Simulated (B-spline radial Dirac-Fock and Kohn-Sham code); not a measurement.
## Neutral californium: differential elastic cross section for electrons at 1.58 keV

Calculated with a radial atomic solver, using relativistic (Dirac) partial waves in the static field of the Dirac-Fock atom with Furness-McCarthy exchange, without polarisation or absorption potentials.

```
θ (°)  dσ/dΩ (Å²/sr)  Sherman function
    0           94.8             0.000
  0.5           92.7             0.000
    1           86.9             0.000
    2           68.2             0.000
    4           32.7             0.000
    8           7.97            -0.001
   12           2.55            -0.005
   16           1.07            -0.008
   24          0.378             0.011
   32          0.191             0.047
   45         0.0771            -0.017
   60         0.0336            -0.166
   75         0.0397             0.151
   90         0.0149             0.395
  105        0.00920            -0.521
  120         0.0542            -0.104
  135         0.0301            -0.008
  150         0.0111            -0.257
  165          0.162            -0.040
  180          0.285             0.000
```

The total elastic cross section is 2.88 Å², the first transport cross section 0.537 Å² and the second, weighted with (3/2) sin²θ, 0.527 Å². The mean deflection is ⟨1 − cos θ⟩ = 0.187, and 7.7 % of the collisions scatter beyond 90°.

On this grid of angles the cross section has minima near 60°, 105°, 150°, from interference among the few low partial waves with large phase shifts.
